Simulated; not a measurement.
Reactions of FH$_{6}$N$_{3}$Sn (`[NH2][Sn]([NH2])([NH2])[F]`).

Program: an electronic-structure code. Geometries: PBE0-D4/def2-TZVP. ΔE: electronic, gas phase. CCSD(T)/CBS is the MP2 limit (def2-TZVPP, def2-QZVPP) plus CCSD(T) − MP2 in def2-TZVPP, frozen cores. This one scheme is used for every species, atoms too. Functionals use def2-TZVPP. Open shells (•) are unrestricted, without spin–orbit coupling. Spin–orbit coupling would lower the free atoms: a little for F; strongly for Sn. Elements past krypton have def2 core potentials. For Sn, W outer-core shells are correlated without core-valence functions, so the limit isn't a true one: a few kJ/mol of doubt a bond, and 10 to 20 or more in all where bonds break to atoms. Each species was taken in one conformer, which may not be the lowest.

| reaction | ωB97M-V (kcal/mol) |
| --- | --- |
| `[NH2][Sn]([NH2])([NH2])[F]` + HCl → `[NH2][Sn]([NH2])([NH2])[Cl]` + H–F | -7.3 |
| `[NH2][Sn]([NH2])([NH2])[F]` + H₂ → `[NH2][SnH]([NH2])[NH2]` + H–F | 14.7 |
| `[NH2][Sn]([NH2])([NH2])[F]` + NH₃ → `[NH2][Sn]([NH2])([NH2])[NH2]` + H–F | 17.3 |
| `[NH2][Sn]([NH2])([NH2])[F]` + `CC(C)[O][Sn][Cl]` → `[NH2][Sn]([NH2])([NH2])[Cl]` + `CC(C)[O][Sn][F]` | -2.2 |
| `[NH2][Sn]([NH2])([NH2])[F]` + `F[Si]S` → `[NH2][Sn]([NH2])([F])[F]` + `N[Si]S` | 0.0 |
| `[NH2][Sn]([NH2])([NH2])[F]` + H–F → `[NH2][Sn]([NH2])([F])[F]` + NH₃ | -13.8 |
| `[NH2][Sn]([NH2])([NH2])[F]` → F• + 6 H• + 3 N• + Sn• | 859.2 |
| `[NH2][Sn]([NH2])([NH2])[F]` + `[O]=[W]([F])([F])=[S]` → `[NH2][Sn]([NH2])([F])[F]` + `[NH2][W](=[O])([F])=[S]` | -5.4 |
| `[NH2][Sn]([NH2])([NH2])[F]` → `NN` + `[NH2][Sn][F]` | 33.3 |
| `[NH2][Sn]([NH2])([NH2])[F]` → F• + `[NH2][Sn]([NH2])[NH2]`• | 118.8 |

Q: Give the CCSD(T)/CBS values in the same order. (An estimate is asked.)

A: The calculation gave: -8.4, 14.2, 15.2, -1.8, -0.3, -12.3, 864.1, -6.8, 37.4, 122.6 kcal/mol.

Largest T1 diagnostic: 0.023, for `[O]=[W]([F])([F])=[S]`.

Wall-clock times of runs on species here (2 to 13 atoms): PBE0-D4/def2-TZVPP single point (18 runs), 0.05 to 8 s each on 2 to 8 threads, plus one NVIDIA H100 GPU for 3 of the runs; PBE0-D4/def2-TZVP vibrational analysis (15 runs), 0.15 s to 3.4 min each on 2 to 8 threads, plus one NVIDIA H100 GPU for one of the runs. They ran on various AMD EPYC, Arm Neoverse and Intel Xeon processors (where recorded). Some hosts and some GPUs were shared, and the program was a development build.
